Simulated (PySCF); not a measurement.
PySCF input (M06-2X/def2-TZVPD):

```python
from pyscf import gto, scf, dft

mol = gto.M(
    atom='''
    In    0.00000000    0.00000000    0.00000000
    F    -0.00000000   -0.00000000   -1.85519970
    F     0.00000000    0.00000000    1.85519970
    ''',
    basis='def2-tzvpd',
    ecp='def2-tzvp',
    charge=1,
    spin=0,
    verbose=4,
)

mf = dft.RKS(mol, xc='m062x').density_fit(auxbasis='def2-universal-jkfit')
mf.grids.level = 4
mf.conv_tol = 1e-9
mf.max_cycle = 100
mf.max_memory = 1500
mf.kernel()
if not mf.converged:
    mf = mf.newton()
    mf.kernel(mf.make_rdm1())
mf.analyze()
```

End of the output:

```
Extra cycle  E= -389.481360137297  delta_E= -9.09e-13  |g|= 5.07e-06  |ddm|= 7.12e-06
converged SCF energy = -389.481360137297
**** SCF Summaries ****
Total Energy =                        -389.481360137296519
Nuclear Repulsion Energy =             119.372950938931268
One-electron Energy =                 -841.340574364937765
Two-electron Energy =                  332.486263288710006
Two-electron Coulomb Energy =          369.827720740672532
DFT Exchange-Correlation Energy =      -37.341457451962555
HOMO-LUMO gap [eV] =                    10.473877559965990
**** MO energy ****
MO #1   energy= -25.4807819954453  occ= 2
MO #2   energy= -25.4807771651826  occ= 2
MO #3   energy= -5.23116071906016  occ= 2
MO #4   energy= -3.61200081337087  occ= 2
MO #5   energy= -3.61200081337087  occ= 2
MO #6   energy= -3.59761842878911  occ= 2
MO #7   energy= -1.55792155251792  occ= 2
MO #8   energy= -1.53565467627782  occ= 2
MO #9   energy= -1.2313792211406   occ= 2
MO #10  energy= -1.23137897653881  occ= 2
MO #11  energy= -1.22176497342513  occ= 2
MO #12  energy= -1.22176497342512  occ= 2
MO #13  energy= -1.20473062043919  occ= 2
MO #14  energy= -0.794512411172629 occ= 2
MO #15  energy= -0.765863333879759 occ= 2
MO #16  energy= -0.756383053320847 occ= 2
MO #17  energy= -0.756383053320846 occ= 2
MO #18  energy= -0.738869140777504 occ= 2
MO #19  energy= -0.73886914077749  occ= 2
MO #20  energy= -0.353961236701313 occ= 0
MO #21  energy= -0.265545759677172 occ= 0
MO #22  energy= -0.265545759677165 occ= 0
MO #23  energy= -0.132282841522116 occ= 0
MO #24  energy= -0.122804443024234 occ= 0
MO #25  energy= -0.0986863845227751 occ= 0
MO #26  energy= -0.0986862975071037 occ= 0
MO #27  energy= -0.080238804027124 occ= 0
MO #28  energy= -0.0802388040271172 occ= 0
MO #29  energy= -0.0726131786906205 occ= 0
MO #30  energy= -0.0726131786906102 occ= 0
MO #31  energy= -0.0595786292472607 occ= 0
MO #32  energy= -0.016795114854709 occ= 0
MO #33  energy= 0.0311671264497637 occ= 0
MO #34  energy= 0.0311671264497697 occ= 0
MO #35  energy= 0.033109034474591  occ= 0
MO #36  energy= 0.048816872866116  occ= 0
MO #37  energy= 0.0488171730819628 occ= 0
MO #38  energy= 0.0614503217094676 occ= 0
MO #39  energy= 0.0653834653647311 occ= 0
MO #40  energy= 0.0653834653647451 occ= 0
MO #41  energy= 0.0923246837571128 occ= 0
MO #42  energy= 0.132371001724406  occ= 0
MO #43  energy= 0.132371001724442  occ= 0
MO #44  energy= 0.154407884300658  occ= 0
MO #45  energy= 0.210969068626842  occ= 0
MO #46  energy= 0.249479642952187  occ= 0
MO #47  energy= 0.249480319434764  occ= 0
MO #48  energy= 0.280479468713214  occ= 0
MO #49  energy= 0.280479468713288  occ= 0
MO #50  energy= 0.354445836984584  occ= 0
MO #51  energy= 0.376196512990418  occ= 0
MO #52  energy= 0.391395693526031  occ= 0
MO #53  energy= 0.391398842848932  occ= 0
MO #54  energy= 0.434456497578091  occ= 0
MO #55  energy= 0.434456497578115  occ= 0
MO #56  energy= 0.493950738366584  occ= 0
MO #57  energy= 0.493950738366623  occ= 0
MO #58  energy= 0.54775380315664   occ= 0
MO #59  energy= 0.547753803156703  occ= 0
MO #60  energy= 0.548198556880703  occ= 0
MO #61  energy= 0.582155163603517  occ= 0
MO #62  energy= 0.582155163603566  occ= 0
MO #63  energy= 0.63686893111516   occ= 0
MO #64  energy= 0.636871685554068  occ= 0
MO #65  energy= 0.65154846288219   occ= 0
MO #66  energy= 0.682645103505125  occ= 0
MO #67  energy= 0.682645103505133  occ= 0
MO #68  energy= 0.762107969012752  occ= 0
MO #69  energy= 0.762108107868323  occ= 0
MO #70  energy= 0.891641748282395  occ= 0
MO #71  energy= 0.905407762721889  occ= 0
MO #72  energy= 0.905407762721941  occ= 0
MO #73  energy= 0.920549568143954  occ= 0
MO #74  energy= 0.993073433335793  occ= 0
MO #75  energy= 1.00101990837799   occ= 0
MO #76  energy= 1.04961447224804   occ= 0
MO #77  energy= 1.04961447224806   occ= 0
MO #78  energy= 1.19295494569236   occ= 0
MO #79  energy= 1.21040819991791   occ= 0
MO #80  energy= 1.88326209732494   occ= 0
MO #81  energy= 1.88326209732496   occ= 0
MO #82  energy= 1.96236984094974   occ= 0
MO #83  energy= 1.96236988137698   occ= 0
MO #84  energy= 1.99772657192765   occ= 0
MO #85  energy= 2.05374217716548   occ= 0
MO #86  energy= 2.05380831355929   occ= 0
MO #87  energy= 2.09417294894584   occ= 0
MO #88  energy= 2.09423957788925   occ= 0
MO #89  energy= 2.1260377345249    occ= 0
MO #90  energy= 2.12603773452494   occ= 0
MO #91  energy= 2.18124959046733   occ= 0
MO #92  energy= 2.18124959046733   occ= 0
MO #93  energy= 2.33074056516927   occ= 0
MO #94  energy= 2.3307405651693    occ= 0
MO #95  energy= 2.34669119706831   occ= 0
MO #96  energy= 2.64995407062379   occ= 0
MO #97  energy= 3.14109651347683   occ= 0
MO #98  energy= 3.18133139890308   occ= 0
MO #99  energy= 3.18133139890312   occ= 0
MO #100 energy= 3.29770425759491   occ= 0
MO #101 energy= 3.29770425759494   occ= 0
MO #102 energy= 3.56312461853786   occ= 0
MO #103 energy= 3.69348726276588   occ= 0
MO #104 energy= 3.87645998561191   occ= 0
MO #105 energy= 4.00942763187561   occ= 0
MO #106 energy= 6.67103837012395   occ= 0
MO #107 energy= 6.67133486593149   occ= 0
[...]
```

It need not be the lowest isomer of its formula.
